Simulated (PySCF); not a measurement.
Members of one series of related molecules.

All values: B3LYP/def2-SVPD (PySCF) at GFN2-xTB geometries, gas phase, one conformer each. Core orbitals are frozen in the response; Δα² is half the sum of the squared differences of the principal polarisabilities.

**Question.** Rank by polarisability anisotropy Δα, lowest first.
A. `[CH3:1]/[CH:2]=[P:3]/[CH2:4][S:5][CH3:6]` with C2–P3–C4–S5 -45°, P3–C4–S5–C6 -64°
B. `[CH2:1]=[CH:2]/[P:3]=[CH:4]/[CH3:5]` with C1–C2–P3–C4 180°
C. `[CH3:1]/[CH:2]=[P:3]/[N:4]([CH3:5])[CH2:6][CH3:7]` with C2–P3–N4–C5 4°, P3–N4–C6–C7 92°
D. `[CH3:1]/[CH:2]=[P:3]/[CH2:4][C:5]([F:6])([F:7])[F:8]` with C2–P3–C4–C5 86°
E. `[CH2:1]=[C:2]([CH3:3])/[P:4]=[CH:5]/[CH3:6]` with C1–C2–P4–C5 180°
F. `[CH3:1]/[CH:2]=[P:3]/[CH2:4][CH2:5][PH2:6]` with C2–P3–C4–C5 96°, P3–C4–C5–P6 32°, C4–C5–P6–H 159° and 66°

**Answer.** A (4.58 Å³), D (5.35 Å³), C (7.70 Å³), F (8.12 Å³), E (9.74 Å³), B (10.22 Å³).

**Question.** Rank by mean static polarisability, highest first.
A. `C/C=P/c1ccoc1`
B. `C/C=P/CC(F)(F)F`
C. `C/C=P/CSC`
D. `C=C/P=C/C`
E. `C/C=P/CCP`
F. `C=CP=C`

**Answer.** E (16.06 Å³), A (15.03 Å³), C (14.63 Å³), D (12.19 Å³), B (11.71 Å³), F (9.83 Å³).

All values together:

```tsv
SMILES	change	formula	μ (D)	HOMO (eV)	LUMO (eV)	α (Å³)	Δα (Å³)	electrons	α per electron (Å³)
C=C/P=C/C	parent	C4H7P	1.19	-6.45	-1.70	12.19	10.22	46	0.265
C=CP=C	CH3 replaced by H	C3H5P	1.10	-6.87	-1.96	9.83	7.41	38	0.259
C/C=P/c1ccoc1	vinyl replaced by 3-furyl	C6H7OP	1.47	-6.26	-1.63	15.03	9.88	66	0.228
C=C/P=C/F	CH3 replaced by F	C3H4FP	2.14	-6.75	-2.00	9.97	7.85	46	0.217
C/C=P/CCP	vinyl replaced by C2H4PH2	C4H10P2	1.70	-6.12	-1.50	16.06	8.12	64	0.251
C/C=P/N(C)CC	vinyl replaced by NMeEt	C5H12NP	1.71	-5.51	-0.80	14.89	7.70	64	0.233
C/C=P/CC(F)(F)F	vinyl replaced by CH2CF3	C4H6F3P	2.65	-7.18	-1.90	11.71	5.35	72	0.163
C/C=P/CSC	vinyl replaced by CH2SCH3	C4H9PS	0.67	-6.02	-1.67	14.63	4.58	64	0.229
C=C(C)/P=C/C	vinyl replaced by isopropenyl	C5H9P	1.45	-6.41	-1.62	13.82	9.74	54	0.256
```

Conformers: `[CH2:1]=[CH:2]/[P:3]=[CH:4]/[CH3:5]` with C1–C2–P3–C4 180°; `[CH2:1]=[CH:2][P:3]=[CH2:4]` with C1–C2–P3–C4 180°; `[CH3:1]/[CH:2]=[P:3]/[c:4]1[cH:5][cH:6][o:7][cH:8]1` with C2–P3–C4–C5 32°; `[CH2:1]=[CH:2]/[P:3]=[CH:4]/[F:5]` with C1–C2–P3–C4 180°; `[CH3:1]/[CH:2]=[P:3]/[CH2:4][CH2:5][PH2:6]` with C2–P3–C4–C5 96°, P3–C4–C5–P6 32°, C4–C5–P6–H 159° and 66°; `[CH3:1]/[CH:2]=[P:3]/[N:4]([CH3:5])[CH2:6][CH3:7]` with C2–P3–N4–C5 4°, P3–N4–C6–C7 92°; `[CH3:1]/[CH:2]=[P:3]/[CH2:4][C:5]([F:6])([F:7])[F:8]` with C2–P3–C4–C5 86°; `[CH3:1]/[CH:2]=[P:3]/[CH2:4][S:5][CH3:6]` with C2–P3–C4–S5 -45°, P3–C4–S5–C6 -64°; `[CH2:1]=[C:2]([CH3:3])/[P:4]=[CH:5]/[CH3:6]` with C1–C2–P4–C5 180°.

**Question.** Give the shifts from the parent, `C=C/P=C/C`.

**Answer.** 
```json
{"SMILES": "C=CP=C", "change in μ (D)": "-0.09", "change in HOMO (eV)": "-0.42", "change in LUMO (eV)": "-0.26", "change in mean α (Å³)": "-2.36"}
{"SMILES": "C/C=P/c1ccoc1", "change in μ (D)": "+0.28", "change in HOMO (eV)": "+0.19", "change in LUMO (eV)": "+0.07", "change in mean α (Å³)": "+2.84"}
{"SMILES": "C=C/P=C/F", "change in μ (D)": "+0.95", "change in HOMO (eV)": "-0.30", "change in LUMO (eV)": "-0.30", "change in mean α (Å³)": "-2.22"}
{"SMILES": "C/C=P/CCP", "change in μ (D)": "+0.51", "change in HOMO (eV)": "+0.33", "change in LUMO (eV)": "+0.20", "change in mean α (Å³)": "+3.87"}
{"SMILES": "C/C=P/N(C)CC", "change in μ (D)": "+0.52", "change in HOMO (eV)": "+0.94", "change in LUMO (eV)": "+0.90", "change in mean α (Å³)": "+2.70"}
{"SMILES": "C/C=P/CC(F)(F)F", "change in μ (D)": "+1.46", "change in HOMO (eV)": "-0.73", "change in LUMO (eV)": "-0.20", "change in mean α (Å³)": "-0.48"}
{"SMILES": "C/C=P/CSC", "change in μ (D)": "-0.52", "change in HOMO (eV)": "+0.43", "change in LUMO (eV)": "+0.03", "change in mean α (Å³)": "+2.44"}
{"SMILES": "C=C(C)/P=C/C", "change in μ (D)": "+0.26", "change in HOMO (eV)": "+0.04", "change in LUMO (eV)": "+0.08", "change in mean α (Å³)": "+1.63"}
```

**Question.** How closely does the mean polarisability follow the number of electrons in this set?

**Answer.** The correlation coefficient is 0.69; α per electron runs from 0.163 to 0.265 Å³.

Time and hardware: 9 timed runs behind this (TDDFT B3LYP/def2-SVPD; inputs of 9 to 19 atoms) took 7.3 s to 2.2 min of wall time each (median 37 s), on one thread of various Arm Neoverse and Intel Xeon processors (where recorded). Some hosts were shared with other jobs.
